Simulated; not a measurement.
Reactions of C6H12 (`C=C(C)CCC`).

Gas-phase electronic energies from the program, PBE0-D4/def2-TZVP geometries. CCSD(T)/CBS is the MP2 limit (def2-TZVPP, def2-QZVPP) plus CCSD(T) − MP2 in def2-TZVPP, frozen cores. This one scheme is used for every species. Functionals use def2-TZVPP. Triplets are unrestricted, without spin–orbit coupling. For Se outer-core shells are correlated without core-valence functions, which leaves a few kJ/mol of doubt a bond. Scalar relativity is left out up to krypton. One conformer a species, not always the lowest.

```json
{"reaction": "`C=C(C)CCC` → `C=CC(C)(C)C`", "ωB97M-V (kcal/mol)": "0.4", "ωB97X-V (kcal/mol)": "0.7", "CCSD(T)/CBS(def2) (kcal/mol)": "-0.2"}
{"reaction": "`C=C(C)CCC` + `CSC` → `CCCCSC` + `C=CC`", "ωB97M-V (kcal/mol)": "2.2", "ωB97X-V (kcal/mol)": "2.3", "CCSD(T)/CBS(def2) (kcal/mol)": "2.1"}
{"reaction": "`C=C(C)CCC` → `C=C(C)CC` + `[CH2]` (triplet)", "ωB97M-V (kcal/mol)": "104.7", "ωB97X-V (kcal/mol)": "106.7", "CCSD(T)/CBS(def2) (kcal/mol)": "104.3"}
{"reaction": "`C=C(C)CCC` + H₂Se → `C=C(C)[SeH]` + `CCC`", "ωB97M-V (kcal/mol)": "2.1", "ωB97X-V (kcal/mol)": "2.1", "CCSD(T)/CBS(def2) (kcal/mol)": "1.7"}
{"reaction": "`C=C(C)CCC` + `CCCO` → `CCCOCC` + `C=C(C)C`", "ωB97M-V (kcal/mol)": "6.2", "ωB97X-V (kcal/mol)": "5.6", "CCSD(T)/CBS(def2) (kcal/mol)": "7.2"}
{"reaction": "`C=C(C)CCC` + H₂ → `C=C(C)C` + `CC`", "ωB97M-V (kcal/mol)": "-15.1", "ωB97X-V (kcal/mol)": "-15.2", "CCSD(T)/CBS(def2) (kcal/mol)": "-14.3"}
{"reaction": "`C=C(C)CCC` + `N=C(O)Cl` → `C/N=C(/O)Cl` + `C=CCCC`", "ωB97M-V (kcal/mol)": "8.9", "ωB97X-V (kcal/mol)": "8.5", "CCSD(T)/CBS(def2) (kcal/mol)": "8.7"}
{"reaction": "`C=C(C)CCC` → `C1CCCCC1`", "ωB97M-V (kcal/mol)": "-12.8", "ωB97X-V (kcal/mol)": "-14.8", "CCSD(T)/CBS(def2) (kcal/mol)": "-12.0"}
{"reaction": "`C=C(C)CCC` + `NBS` → `CNBS` + `C=CCCC`", "ωB97M-V (kcal/mol)": "10.8", "ωB97X-V (kcal/mol)": "10.3", "CCSD(T)/CBS(def2) (kcal/mol)": "10.8"}
{"reaction": "`C=C(C)CCC` → `CCC=C(C)C`", "ωB97M-V (kcal/mol)": "-1.0", "ωB97X-V (kcal/mol)": "-1.1", "CCSD(T)/CBS(def2) (kcal/mol)": "-0.9"}
```

Largest T1 diagnostic: 0.013, for `N=C(O)Cl`.

Wall times of runs on species here (2 to 18 atoms): PBE0-D4/def2-TZVPP single point (22 runs), 0.05 to 17 s each on 2 to 4 threads, plus one NVIDIA H100 GPU for 6 of the runs; wB97M-V/def2-TZVPP single point (22 runs), 0.15 to 35 s each on 2 to 4 threads, plus one NVIDIA H100 GPU for 6 of the runs; MP2/def2-QZVPP single point (17 runs), 4.8 to 38 s each on 2 to 4 threads, plus one NVIDIA H100 GPU for 7 of the runs; PBE0-D4/def2-TZVP vibrational analysis (14 runs), 0.15 s to 3.6 min each on 2 to 4 threads. They ran on various AMD EPYC and Arm Neoverse processors (where recorded). Some hosts and some GPUs were shared, so the times are rough. The program was a development build.
